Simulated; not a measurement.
Results of a calculation; reference values are marked as such.
All-electron atom: the silicon ion Si4+ in [Ne] (the NIST ground configuration).

Code: a radial shooting solver on a logarithmic mesh with Libxc functionals. Model: Dirac Kohn-Sham, PBE, spin-unpolarised, spherical densities, point nucleus.

Energy parts (hartree):
total: -286.05729
kinetic: 286.96714
electron-nucleus: -663.06507
Hartree: 109.52166
exchange-correlation: -19.48103

Orbitals (lengths in bohr, moments of r in powers of bohr; <r^-3> diverges for s and p1/2; r(max) is where P^2 peaks):
| orbital | occ. | eigenvalue (hartree) | r(max) | <r^2> | <r^-3> | <1/r> | small-component weight |
|---|---|---|---|---|---|---|---|
| 1s1/2 | 2 | -67.65281 | 0.07260 | 0.01667 | - | 13.64 | 2.46e-03 |
| 2s1/2 | 2 | -7.06932 | 0.4534 | 0.3796 | - | 2.597 | 3.53e-04 |
| 2p1/2 | 2 | -5.47491 | 0.3852 | 0.3526 | - | 2.490 | 3.32e-04 |
| 2p3/2 | 4 | -5.45070 | 0.3868 | 0.3552 | 48.73 | 2.477 | 3.30e-04 |

The highest occupied level is 2p3/2 at -148.32 eV. For comparison, the ionisation energy in NIST's Atomic Spectra Database is 166.77 eV (measured). In exact Kohn-Sham theory the highest level is minus the ionisation energy, but local and semilocal functionals leave it too shallow, through self-interaction and a potential that decays too fast; potentials with the right tail come closer.

Run time: the calculation behind this needed 0.03 s of wall time on one thread (processor not recorded).
